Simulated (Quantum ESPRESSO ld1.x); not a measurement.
Values are calculated unless marked as measured or tabulated.
All-electron atom: the thorium ion Th0.375+ in [Rn] 6d2 7s1.625 (fractional occupations, a model configuration).

Level of theory: Dirac Kohn-Sham, PBEsol, spin-unpolarised, spherical densities, point nucleus; open shells fill j = l - 1/2 first (ld1.x of Quantum ESPRESSO 7.5).

Energy parts (Ry):
| part | energy |
|---|---|
| total | -53059.70 |
| kinetic | 64355.17 |
| electron-nucleus | -136354.69 |
| Hartree | 19845.45 |
| exchange-correlation | -905.63 |

Orbitals (lengths in bohr, moments of r in powers of bohr; <r^-3> diverges for s and p1/2):
| orbital | occ. | eigenvalue (Ry) | <r> | <r^2> | <r^4> | <r^-3> |
|---|---|---|---|---|---|---|
| 1s1/2 | 2 | -8068.9149 | 0.01409 | 0.0002781 | 2.197e-07 | - |
| 2s1/2 | 2 | -1494.6834 | 0.05843 | 0.004115 | 0.00003017 | - |
| 2p1/2 | 2 | -1440.0227 | 0.04746 | 0.002850 | 0.00001739 | - |
| 2p3/2 | 4 | -1187.6944 | 0.05742 | 0.004018 | 0.00003173 | 32610 |
| 3s1/2 | 2 | -374.6009 | 0.1521 | 0.02662 | 0.001076 | - |
| 3p1/2 | 2 | -349.8353 | 0.1431 | 0.02398 | 0.0009169 | - |
| 3p3/2 | 4 | -292.0442 | 0.1610 | 0.03014 | 0.001422 | 8009 |
| 3d3/2 | 4 | -252.6072 | 0.1390 | 0.02268 | 0.0009061 | 1422 |
| 3d5/2 | 6 | -240.7522 | 0.1444 | 0.02433 | 0.001029 | 1108 |
| 4s1/2 | 2 | -94.2308 | 0.3315 | 0.1242 | 0.02215 | - |
| 4p1/2 | 2 | -83.1681 | 0.3303 | 0.1243 | 0.02272 | - |
| 4p3/2 | 4 | -68.2665 | 0.3665 | 0.1526 | 0.03403 | 2084 |
| 4d3/2 | 4 | -50.5813 | 0.3644 | 0.1531 | 0.03631 | 345.1 |
| 4d5/2 | 6 | -47.8266 | 0.3754 | 0.1622 | 0.04067 | 261.9 |
| 4f5/2 | 6 | -24.6227 | 0.3677 | 0.1589 | 0.04572 | 63.48 |
| 4f7/2 | 8 | -23.9204 | 0.3732 | 0.1636 | 0.04835 | 59.57 |
| 5s1/2 | 2 | -20.8544 | 0.6978 | 0.5445 | 0.4168 | - |
| 5p1/2 | 2 | -16.6448 | 0.7286 | 0.5962 | 0.5089 | - |
| 5p3/2 | 4 | -13.2230 | 0.8079 | 0.7326 | 0.7691 | 476.9 |
| 5d3/2 | 4 | -7.0785 | 0.9138 | 0.9486 | 1.365 | 64.12 |
| 5d5/2 | 6 | -6.5755 | 0.9423 | 1.009 | 1.546 | 48.04 |
| 6s1/2 | 2 | -3.4970 | 1.537 | 2.639 | 9.963 | - |
| 6p1/2 | 2 | -2.2852 | 1.720 | 3.323 | 16.32 | - |
| 6p3/2 | 4 | -1.7082 | 1.947 | 4.266 | 27.19 | 77.78 |
| 6d3/2 | 2 | -0.3889 | 2.991 | 10.44 | 192.9 | 5.215 |
| 6d5/2 | 0 | -0.3492 | 3.142 | 11.54 | 237.0 | 3.713 |
| 7s1/2 | 1.625 | -0.4552 | 3.954 | 17.54 | 459.7 | - |

The highest occupied level is 6d3/2 at -5.291 eV. Summed over all electrons, <r^2> = 98.89 bohr^2, which gives a Langevin (diamagnetic) susceptibility term of -78.3 x 10^-6 cm^3/mol. The density falls to 0.001 e/bohr^3 at r = 5.25 bohr.

Run time: the calculation behind this took 0.9 s of wall time on one thread of Intel Xeon at 2.6 GHz. The host was shared with other jobs.
